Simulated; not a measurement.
Born–Oppenheimer molecular dynamics of BCl₃H₄OSi (10 atoms, charge 0, multiplicity 1). It starts at the highest image of a converged band, a first-order saddle point between two minima.

These are results of an electronic-structure code, RKS LDA/def2-SVP, not measurements.

```json
{"ensemble": "NVE (velocity Verlet)", "time step": "0.5 fs", "steps asked": "200", "starting velocities drawn for": "100 K", "seed": "4353"}
```

Frames 2.5 fs apart, positions in Å, forces in eV/Å.

Velocities at 70 fs (Å/ps):

```
B -2.65 0.23 -5.79
Cl 0.76 3.63 8.29
Cl 0.80 -0.83 -0.19
Cl -0.31 -0.95 -1.29
O -1.45 -2.55 -9.94
Si 0.39 -1.52 -1.27
H 0.96 0.00 4.41
H -2.24 13.05 16.47
H -8.90 -13.20 0.08
H 6.59 15.70 -4.97
```

```xyz
10
Properties=species:S:1:pos:R:3:forces:R:3 time_fs=70 energy_less_start_eV=-0.227 T=320
B -0.047 -0.497 -0.383 0.27 -0.65 0.26
Cl 0.217 0.265 2.421 -0.43 0.81 0.29
Cl 1.324 0.511 -0.735 0.10 0.24 -0.14
Cl -1.682 0.117 -0.563 0.06 -0.18 -0.07
O 0.209 -1.803 -0.076 -0.12 1.17 0.05
Si -0.766 -3.131 -0.337 -0.60 -0.54 -0.05
H 0.043 -4.306 0.121 -0.02 -0.02 0.03
H -2.097 -3.087 0.414 0.40 0.10 -0.14
H -1.008 -3.212 -1.818 -0.07 -0.05 0.01
H 0.746 -0.870 2.194 0.41 -0.88 -0.23
10
Properties=species:S:1:pos:R:3:forces:R:3 time_fs=72.5 energy_less_start_eV=-0.235 T=328
B -0.053 -0.498 -0.396 0.43 -0.69 0.24
Cl 0.218 0.274 2.442 -0.21 0.31 0.18
Cl 1.326 0.509 -0.736 0.03 0.21 -0.11
Cl -1.683 0.114 -0.567 -0.02 -0.12 -0.08
O 0.206 -1.807 -0.101 -0.01 1.30 0.02
Si -0.766 -3.135 -0.340 -0.84 -0.62 0.13
H 0.044 -4.307 0.133 -0.04 0.01 0.01
H -2.089 -3.052 0.449 0.54 0.03 -0.29
H -1.032 -3.246 -1.817 -0.06 -0.03 0.05
H 0.774 -0.857 2.175 0.19 -0.39 -0.14
10
Properties=species:S:1:pos:R:3:forces:R:3 time_fs=75 energy_less_start_eV=-0.246 T=338
B -0.056 -0.503 -0.409 0.50 -0.43 0.17
Cl 0.219 0.284 2.463 0.33 -0.75 -0.12
Cl 1.328 0.508 -0.737 -0.03 0.19 -0.09
Cl -1.684 0.111 -0.570 -0.07 -0.08 -0.08
O 0.202 -1.807 -0.125 0.09 1.01 0.03
Si -0.768 -3.141 -0.343 -0.63 -0.58 0.10
H 0.043 -4.306 0.146 -0.04 0.02 -0.01
H -2.050 -3.016 0.467 0.25 -0.02 -0.18
H -1.060 -3.282 -1.813 -0.04 -0.01 0.07
H 0.813 -0.864 2.148 -0.35 0.66 0.13
10
Properties=species:S:1:pos:R:3:forces:R:3 time_fs=77.5 energy_less_start_eV=-0.249 T=341
B -0.057 -0.511 -0.420 0.44 0.05 0.04
Cl 0.221 0.294 2.484 0.39 -0.82 -0.19
Cl 1.330 0.507 -0.738 -0.08 0.19 -0.07
Cl -1.685 0.108 -0.574 -0.08 -0.06 -0.08
O 0.198 -1.802 -0.150 0.16 0.36 0.05
Si -0.771 -3.148 -0.346 -0.12 -0.44 -0.06
H 0.040 -4.306 0.157 -0.01 0.00 -0.03
H -1.998 -2.980 0.476 -0.28 -0.02 0.11
H -1.091 -3.319 -1.805 -0.02 0.01 0.05
H 0.833 -0.837 2.127 -0.40 0.73 0.18
10
Properties=species:S:1:pos:R:3:forces:R:3 time_fs=80 energy_less_start_eV=-0.248 T=340
B -0.055 -0.518 -0.431 0.28 0.61 -0.11
Cl 0.223 0.301 2.505 -0.13 0.13 0.10
Cl 1.332 0.506 -0.739 -0.08 0.21 -0.05
Cl -1.686 0.105 -0.577 -0.05 -0.05 -0.08
O 0.196 -1.796 -0.174 0.21 -0.44 0.08
Si -0.774 -3.156 -0.348 0.18 -0.22 -0.07
H 0.036 -4.305 0.168 0.03 -0.03 -0.03
H -1.962 -2.946 0.491 -0.57 -0.03 0.27
H -1.123 -3.354 -1.795 0.00 0.03 0.00
H 0.832 -0.772 2.116 0.13 -0.22 -0.12
10
Properties=species:S:1:pos:R:3:forces:R:3 time_fs=82.5 energy_less_start_eV=-0.226 T=319
B -0.052 -0.521 -0.443 0.08 1.00 -0.21
Cl 0.226 0.309 2.526 -0.50 0.74 0.35
Cl 1.334 0.505 -0.740 -0.05 0.25 -0.04
Cl -1.687 0.102 -0.581 0.00 -0.03 -0.07
O 0.193 -1.792 -0.198 0.24 -1.10 0.09
Si -0.776 -3.164 -0.351 -0.03 0.07 0.26
H 0.034 -4.306 0.176 0.05 -0.03 -0.03
H -1.957 -2.915 0.520 -0.31 -0.12 0.06
H -1.155 -3.388 -1.784 0.01 0.05 -0.04
H 0.838 -0.718 2.098 0.50 -0.83 -0.37
10
Properties=species:S:1:pos:R:3:forces:R:3 time_fs=85 energy_less_start_eV=-0.233 T=325
B -0.048 -0.520 -0.456 -0.09 0.96 -0.21
Cl 0.227 0.318 2.547 0.01 -0.12 -0.02
Cl 1.336 0.505 -0.741 0.02 0.32 -0.04
Cl -1.688 0.099 -0.585 0.05 -0.01 -0.07
O 0.192 -1.792 -0.222 0.22 -1.32 0.06
Si -0.779 -3.172 -0.354 -0.40 0.33 0.65
H 0.035 -4.308 0.183 0.04 -0.01 -0.04
H -1.969 -2.890 0.552 0.13 -0.24 -0.27
H -1.186 -3.419 -1.776 0.03 0.07 -0.03
H 0.870 -0.705 2.060 -0.01 0.03 -0.02
10
Properties=species:S:1:pos:R:3:forces:R:3 time_fs=87.5 energy_less_start_eV=-0.211 T=305
B -0.044 -0.513 -0.471 -0.19 0.43 -0.12
Cl 0.228 0.327 2.568 0.49 -0.83 -0.42
Cl 1.337 0.506 -0.742 0.11 0.39 -0.05
Cl -1.689 0.096 -0.589 0.07 0.03 -0.07
O 0.192 -1.797 -0.246 0.15 -1.01 -0.02
Si -0.783 -3.180 -0.355 -0.53 0.44 0.78
H 0.039 -4.311 0.187 0.02 0.02 -0.06
H -1.975 -2.880 0.569 0.32 -0.30 -0.41
H -1.215 -3.445 -1.769 0.06 0.09 0.01
H 0.901 -0.692 2.022 -0.48 0.74 0.36
10
Properties=species:S:1:pos:R:3:forces:R:3 time_fs=90 energy_less_start_eV=-0.233 T=326
B -0.042 -0.504 -0.485 -0.22 -0.37 0.01
Cl 0.230 0.335 2.589 0.31 -0.54 -0.31
Cl 1.339 0.507 -0.744 0.19 0.46 -0.05
Cl -1.690 0.093 -0.593 0.07 0.07 -0.07
O 0.192 -1.805 -0.269 0.05 -0.37 -0.12
Si -0.788 -3.187 -0.354 -0.32 0.41 0.58
H 0.043 -4.313 0.187 -0.01 0.03 -0.07
H -1.964 -2.886 0.563 0.14 -0.24 -0.24
H -1.240 -3.466 -1.762 0.09 0.09 0.03
H 0.907 -0.640 2.002 -0.30 0.44 0.24
10
Properties=species:S:1:pos:R:3:forces:R:3 time_fs=92.5 energy_less_start_eV=-0.231 T=323
B -0.041 -0.497 -0.500 -0.19 -1.06 0.10
Cl 0.233 0.342 2.610 -0.35 0.38 0.27
Cl 1.342 0.509 -0.745 0.22 0.49 -0.04
Cl -1.691 0.090 -0.598 0.07 0.11 -0.07
O 0.192 -1.815 -0.293 -0.04 0.26 -0.18
Si -0.793 -3.192 -0.352 0.13 0.31 0.18
H 0.047 -4.313 0.183 -0.01 0.01 -0.06
H -1.946 -2.908 0.544 -0.28 -0.10 0.13
H -1.261 -3.482 -1.753 0.09 0.08 0.01
H 0.898 -0.565 1.995 0.36 -0.47 -0.34
10
Properties=species:S:1:pos:R:3:forces:R:3 time_fs=95 energy_less_start_eV=-0.219 T=312
B -0.041 -0.496 -0.514 -0.13 -1.39 0.13
Cl 0.235 0.349 2.630 -0.42 0.45 0.35
Cl 1.344 0.512 -0.747 0.17 0.45 -0.02
Cl -1.691 0.087 -0.602 0.08 0.13 -0.06
O 0.192 -1.824 -0.318 -0.11 0.62 -0.17
Si -0.798 -3.197 -0.350 0.40 0.23 -0.10
H 0.051 -4.313 0.176 0.01 -0.02 -0.03
H -1.944 -2.935 0.532 -0.52 0.01 0.37
H -1.276 -3.493 -1.743 0.08 0.06 -0.04
H 0.907 -0.513 1.969 0.44 -0.53 -0.43
10
Properties=species:S:1:pos:R:3:forces:R:3 time_fs=97.5 energy_less_start_eV=-0.240 T=332
B -0.042 -0.502 -0.528 -0.06 -1.26 0.10
Cl 0.236 0.357 2.651 0.24 -0.40 -0.33
Cl 1.347 0.515 -0.748 0.05 0.33 0.01
Cl -1.692 0.085 -0.607 0.11 0.11 -0.06
O 0.192 -1.831 -0.343 -0.15 0.63 -0.09
Si -0.803 -3.202 -0.348 0.17 0.24 0.00
H 0.055 -4.313 0.168 0.02 -0.03 0.00
H -1.969 -2.962 0.541 -0.22 0.02 0.21
H -1.286 -3.501 -1.736 0.06 0.05 -0.08
H 0.939 -0.489 1.922 -0.22 0.32 0.24
```

Of the whole run (100 fs, mean temperature of the second half 317 K): The conserved energy stayed within 0.031 meV per atom of its start (net change 0.017 meV per atom), so the integration is sound. The kinetic energy rose, since the run started high on the potential surface and went downhill. It ends in pieces (BCl2H3OSi + ClH), so much of that is their flight and rotation, not heat. A run of 0.1 ps of so small a system gives no equilibrium averages. The orbitals stay closed-shell, which can raise the energy where a bond breaks towards radicals; this wasn't checked here.

The run took 2.3 min on 4 threads of Arm Neoverse V2, on a shared host, peak memory 0.17 GiB.
